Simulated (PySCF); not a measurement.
## Spin-rotation constants: SMILES ClC(/C=C\CC)=O, C5H7ClO

Geometry (Å), atoms numbered from 1 in this order:
```xyz
14

C    -2.1847   -0.1567   -0.1854
C    -0.6817   -0.3255   -0.3660
C     0.1088    0.5416    0.5441
C     1.4470    0.5842    0.6202
C     2.2931   -0.2457   -0.2099
O     1.9865   -1.0393   -1.0440
Cl    4.0204    0.0265    0.1371
H    -2.7218   -0.8024   -0.8752
H    -2.4818   -0.4177    0.8280
H    -2.4822    0.8718   -0.3783
H    -0.3961   -0.1053   -1.3991
H    -0.3929   -1.3681   -0.2029
H    -0.4601    1.1912    1.1976
H     1.9448    1.2450    1.3117
```

Computed with GIAO CAM-B3LYP/pcSseg-1 magnetisability, rotational g tensor and spin-rotation constants, non-relativistic, gas phase (PySCF). Geometry: GFN2-xTB.

(1) Give the nuclear spin-rotation constants along the inertial axes (H = +C I·J) beside the isotropic shieldings.

(2) How do the rotational constants and the g tensor change when H8, H9, H10, H11, H12, H13, H14 are replaced by deuterium?

Results:

(1) Rotational constants 7.4689, 0.9333, 0.8382 GHz. A star marks the isotopologue with that one atom substituted, in its own axes.
```csv
atom,isotope,Caa (kHz),Cbb (kHz),Ccc (kHz),mean (kHz),σ (ppm)
Cl7,35Cl,0.889,0.580,0.421,0.630,449.8
H8,1H,-0.549,-0.015,-0.094,-0.219,30.5
H9,1H,-0.723,-0.077,-0.021,-0.274,30.6
H10,1H,-0.705,-0.073,-0.026,-0.268,30.6
H11,1H,-0.735,-0.055,-0.017,-0.269,29.1
H12,1H,-0.718,-0.052,-0.021,-0.264,29.0
H13,1H,-0.371,0.052,-0.100,-0.140,25.0
H14,1H,-0.552,0.067,-0.100,-0.195,25.6
C1,13C*,0.972,0.124,0.129,0.408,169.7
C2,13C*,1.365,0.153,0.117,0.545,155.1
C3,13C*,3.268,0.517,0.138,1.308,7.5
C4,13C*,2.130,0.452,0.162,0.914,51.0
C5,13C*,4.140,0.291,0.243,1.558,7.2
O6,17O*,-4.401,-0.838,-0.090,-1.776,-254.8
```
For the geometry as given, no vibrational averaging.

(2) Constants 6.2358, 0.8376, 0.7521 GHz; g -0.0596, -0.0128, -0.0054, against -0.0712, -0.0140, -0.0058 before.

Timing: the PySCF run behind this (14 atoms in its input) took 35 s on one thread of Arm Neoverse V1, with a peak memory of 0.8 GiB. The host was shared with other jobs.
